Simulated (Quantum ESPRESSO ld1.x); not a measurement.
ld1.x (Quantum ESPRESSO 7.5) input

```
 &input
    zed=90.0,
    iswitch=1,
    rel=1,
    lsd=1,
    dft='PW',
    config='[Rn] 6d1 7s2',
    verbosity='high',
    prefix='ld1',
    max_out_wfc=37,
    file_charge='ld1.rho',
 /
```

Command: `OMP_NUM_THREADS=1 ld1.x < ld1.in > ld1.out`

Standard output:

```
     Program LD1 v.7.5 starts

     --------------------------- All-electron run ----------------------------

     scalar relativistic calculation

     atomic number is 90.00
     dft =PW   lsd =1 sic =0 latt =0  beta=0.20 tr2=1.0E-14
     Exchange-correlation= PW
                           (   1   4   0   0   0   0   0)
     mesh =2139 r(mesh) =  99.90206 a.u. xmin = -8.00 dx = 0.00800
     1 Ry =  13.60569312 eV, c = 137.03599908

     n l     nl                  e(Ry)          e(Ha)          e(eV)
     1 0     1S 1( 1.00)   -8084.040743574   -4042.020371787-109988.9775509
     2 0     2S 1( 1.00)   -1499.598941392    -749.799470696 -20403.0830041
     2 1     2P 1( 3.00)   -1254.895063940    -627.447531970 -17073.7171415
     3 0     3S 1( 1.00)    -376.240716218    -188.120358109  -5119.0157252
     3 1     3P 1( 3.00)    -307.962772242    -153.981386121  -4190.0469724
     4 0     4S 1( 1.00)     -94.950285957     -47.475142978  -1291.8644527
     4 1     4P 1( 3.00)     -72.633535477     -36.316767738   -988.2295941
     3 2     3D 1( 5.00)    -246.795718273    -123.397859137  -3357.8268069
     5 0     5S 1( 1.00)     -21.383334912     -10.691667456   -290.9350928
     5 1     5P 1( 3.00)     -14.561195902      -7.280597951   -198.1151629
     4 2     4D 1( 5.00)     -49.537136394     -24.768568197   -673.9870760
     6 0     6S 1( 1.00)      -3.948471632      -1.974235816    -53.7216933
     5 2     5D 1( 5.00)      -7.242100425      -3.621050213    -98.5337960
     4 3     4F 1( 7.00)     -24.791101740     -12.395550870   -337.3001225
     6 1     6P 1( 3.00)      -2.273808096      -1.136904048    -30.9367352
     6 2     6D 1( 1.00)      -0.726889033      -0.363444517     -9.8898291
     7 0     7S 1( 1.00)      -0.768625352      -0.384312676    -10.4576807
     1 0     1S 2( 1.00)   -8084.040783499   -4042.020391750-109988.9780941
     2 0     2S 2( 1.00)   -1499.597793030    -749.798896515 -20403.0673799
     2 1     2P 2( 3.00)   -1254.894082608    -627.447041304 -17073.7037898
     3 0     3S 2( 1.00)    -376.240096529    -188.120048265  -5119.0072939
     3 1     3P 2( 3.00)    -307.962123969    -153.981061984  -4190.0381522
     4 0     4S 2( 1.00)     -94.949200828     -47.474600414  -1291.8496887
     4 1     4P 2( 3.00)     -72.632446280     -36.316223140   -988.2147749
     3 2     3D 2( 5.00)    -246.794811573    -123.397405786  -3357.8144706
     5 0     5S 2( 1.00)     -21.379955392     -10.689977696   -290.8891120
     5 1     5P 2( 3.00)     -14.557856931      -7.278928466   -198.0697339
     4 2     4D 2( 5.00)     -49.535875552     -24.767937776   -673.9699213
     6 0     6S 2( 1.00)      -3.932762414      -1.966381207    -53.5079585
     5 2     5D 2( 5.00)      -7.238331734      -3.619165867    -98.4825203
     4 3     4F 2( 7.00)     -24.789769027     -12.394884514   -337.2819900
     6 1     6P 2( 3.00)      -2.248259113      -1.124129556    -30.5891235
     6 2     6D 2( 0.00)      -0.693736548      -0.346868274     -9.4387666
     7 0     7S 2( 1.00)      -0.742497999      -0.371248999    -10.1021999

     final scf error:  6.3E-15 reached in  37 iterations

     Etot =  -52868.054527 Ry,  -26434.027264 Ha, -719306.525910 eV
     Total magnetization:    1.00 Bohr mag.

     Ekin =   61681.276467 Ry,   30840.638233 Ha,  839216.519041 eV
     Encl = -133366.914596 Ry,  -66683.457298 Ha,-1814549.312756 eV
     Eh   =   19697.494534 Ry,    9848.747267 Ha,  267998.065926 eV
     Exc  =    -879.910932 Ry,    -439.955466 Ha,  -11971.798120 eV

     normalization and overlap integrals

     s(1S/1S) =  1.000000  <r> =   0.0141  <r2> =    0.0003  r(max) =   0.0085
     s(1S/2S) = -0.051272
     s(1S/3S) = -0.022436
     s(1S/4S) = -0.011361
     s(1S/5S) = -0.005641
     s(1S/6S) = -0.002546
     s(1S/7S) = -0.001001
     s(2S/2S) =  1.000000  <r> =   0.0592  <r2> =    0.0042  r(max) =   0.0500
     s(2S/3S) = -0.014722
     s(2S/4S) = -0.007088
     s(2S/5S) = -0.003478
     s(2S/6S) = -0.001566
     s(2S/7S) = -0.000615
     s(2P/2P) =  1.000000  <r> =   0.0549  <r2> =    0.0037  r(max) =   0.0426
     s(2P/3P) = -0.011162
     s(2P/4P) = -0.005118
     s(2P/5P) = -0.002397
     s(2P/6P) = -0.000982
     s(3S/3S) =  1.000000  <r> =   0.1528  <r2> =    0.0267  r(max) =   0.1414
     s(3S/4S) = -0.005253
     s(3S/5S) = -0.002478
     s(3S/6S) = -0.001106
     s(3S/7S) = -0.000434
     s(3P/3P) =  1.000000  <r> =   0.1566  <r2> =    0.0285  r(max) =   0.1437
     s(3P/4P) = -0.004328
     s(3P/5P) = -0.001949
     s(3P/6P) = -0.000792
     s(4S/4S) =  1.000000  <r> =   0.3318  <r2> =    0.1242  r(max) =   0.3148
     s(4S/5S) = -0.001803
     s(4S/6S) = -0.000784
     s(4S/7S) = -0.000306
     s(4P/4P) =  1.000000  <r> =   0.3567  <r2> =    0.1445  r(max) =   0.3356
     s(4P/5P) = -0.001448
     s(4P/6P) = -0.000575
     s(3D/3D) =  1.000000  <r> =   0.1422  <r2> =    0.0236  r(max) =   0.1167
     s(3D/4D) = -0.003182
     s(3D/5D) = -0.001258
     s(3D/6D) = -0.000379
     s(5S/5S) =  1.000000  <r> =   0.6967  <r2> =    0.5425  r(max) =   0.6572
     s(5S/6S) = -0.000512
     s(5S/7S) = -0.000197
     s(5P/5P) =  1.000000  <r> =   0.7847  <r2> =    0.6911  r(max) =   0.7351
     s(5P/6P) = -0.000367
     s(4D/4D) =  1.000000  <r> =   0.3709  <r2> =    0.1583  r(max) =   0.3383
     s(4D/5D) = -0.001041
     s(4D/6D) = -0.000308
     s(6S/6S) =  1.000000  <r> =   1.5292  <r2> =    2.6089  r(max) =   1.4052
     s(6S/7S) = -0.000110
     s(5D/5D) =  1.000000  <r> =   0.9291  <r2> =    0.9804  r(max) =   0.8354
     s(5D/6D) = -0.000187
     s(4F/4F) =  1.000000  <r> =   0.3703  <r2> =    0.1610  r(max) =   0.2953
     s(6P/6P) =  1.000000  <r> =   1.8635  <r2> =    3.8972  r(max) =   1.6756
     s(6D/6D) =  1.000000  <r> =   2.8397  <r2> =    9.2489  r(max) =   2.3636
     s(7S/7S) =  1.000000  <r> =   3.6752  <r2> =   15.0541  r(max) =   3.3075
     s(1S/1S) =  1.000000  <r> =   0.0141  <r2> =    0.0003  r(max) =   0.0085
     s(1S/2S) = -0.051272
     s(1S/3S) = -0.022436
     s(1S/4S) = -0.011361
     s(1S/5S) = -0.005641
     s(1S/6S) = -0.002554
     s(1S/7S) = -0.000982
     s(2S/2S) =  1.000000  <r> =   0.0592  <r2> =    0.0042  r(max) =   0.0500
     s(2S/3S) = -0.014722
     s(2S/4S) = -0.007088
     s(2S/5S) = -0.003478
     s(2S/6S) = -0.001571
     s(2S/7S) = -0.000604
     s(2P/2P) =  1.000000  <r> =   0.0549  <r2> =    0.0037  r(max) =   0.0426
     s(2P/3P) = -0.011162
     s(2P/4P) = -0.005118
     s(2P/5P) = -0.002397
     s(2P/6P) = -0.000987
     s(3S/3S) =  1.000000  <r> =   0.1528  <r2> =    0.0267  r(max) =   0.1414
     s(3S/4S) = -0.005253
     s(3S/5S) = -0.002478
     s(3S/6S) = -0.001110
     s(3S/7S) = -0.000426
     s(3P/3P) =  1.000000  <r> =   0.1566  <r2> =    0.0285  r(max) =   0.1437
     s(3P/4P) = -0.004328
     s(3P/5P) = -0.001949
     s(3P/6P) = -0.000797
     s(4S/4S) =  1.000000  <r> =   0.3318  <r2> =    0.1242  r(max) =   0.3148
     s(4S/5S) = -0.001803
     s(4S/6S) = -0.000787
     s(4S/7S) = -0.000301
     s(4P/4P) =  1.000000  <r> =   0.3567  <r2> =    0.1445  r(max) =   0.3356
     s(4P/5P) = -0.001448
     s(4P/6P) = -0.000578
     s(3D/3D) =  1.000000  <r> =   0.1422  <r2> =    0.0236  r(max) =   0.1167
     s(3D/4D) = -0.003182
     s(3D/5D) = -0.001259
     s(3D/6D) = -0.000378
     s(5S/5S) =  1.000000  <r> =   0.6967  <r2> =    0.5425  r(max) =   0.6572
     s(5S/6S) = -0.000513
     s(5S/7S) = -0.000193
     s(5P/5P) =  1.000000  <r> =   0.7847  <r2> =    0.6911  r(max) =   0.7351
     s(5P/6P) = -0.000369
     s(4D/4D) =  1.000000  <r> =   0.3709  <r2> =    0.1583  r(max) =   0.3383
     s(4D/5D) = -0.001041
     s(4D/6D) = -0.000307
     s(6S/6S) =  1.000000  <r> =   1.5259  <r2> =    2.5974  r(max) =   1.4052
     s(6S/7S) = -0.000108
     s(5D/5D) =  1.000000  <r> =   0.9289  <r2> =    0.9798  r(max) =   0.8354
     s(5D/6D) = -0.000187
     s(4F/4F) =  1.000000  <r> =   0.3703  <r2> =    0.1610  r(max) =   0.2953
     s(6P/6P) =  1.000000  <r> =   1.8579  <r2> =    3.8745  r(max) =   1.6623
     s(6D/6D) =  1.000000  <r> =   2.8611  <r2> =    9.4196  r(max) =   2.3448
     s(7S/7S) =  1.000000  <r> =   3.7177  <r2> =   15.4139  r(max) =   3.3341

     ------------------------ End of All-electron run ------------------------
```

Run on one thread of a shared host, so times are rough (Intel(R) Xeon(R) Processor @ 2.60GHz): 1.1 s of CPU time, 1.9 s wall, 37 iterations on 2139 mesh points.
